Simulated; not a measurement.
The numbers below are computed, except where a source is named.
All-electron atom: Th in [Rn] 6d2 7s2 (the NIST ground configuration). Level of theory: non-relativistic Kohn-Sham, Slater X-alpha with alpha = 0.562, spin-unpolarised, spherical densities, point nucleus; relativity is left out, which matters for an element this heavy (a radial shooting solver on a logarithmic mesh with Libxc functionals).

Unscreened Slater integrals over Kohn-Sham orbitals (cm^-1).

integral,value
"F0(7s,7s)",40746
"F0(7s,6d)",47753
"G2(7s,6d)",13056
"F0(7s,6p)",51017
"G1(7s,6p)",3225.1
"F0(7s,6s)",51572
"G0(7s,6s)",1863.2
"F0(6d,6d)",65795
"F2(6d,6d)",33985
"F4(6d,6d)",22376
"F0(6d,6p)",77679
"F2(6d,6p)",36657
"G1(6d,6p)",40974
"G3(6d,6p)",25514
"F0(6d,6s)",79893
"G2(6d,6s)",26126
"F0(6p,6p)",100780
"F2(6p,6p)",55052
"F0(6p,6s)",106370
"G1(6p,6s)",72695
"F0(6s,6s)",113310

Derived for the open shells (J is the average intra-shell exchange parameter used in DFT+U). 6d: Racah B = F2/49 - 5 F4/441 = 439.9 cm^-1, C = 35 F4/441 = 1776 cm^-1, C/B = 4.04, F4/F2 = 0.658, J = (F2 + F4)/14 = 4026 cm^-1.

Run time: the run behind this took 0.14 s on one thread (processor not recorded).
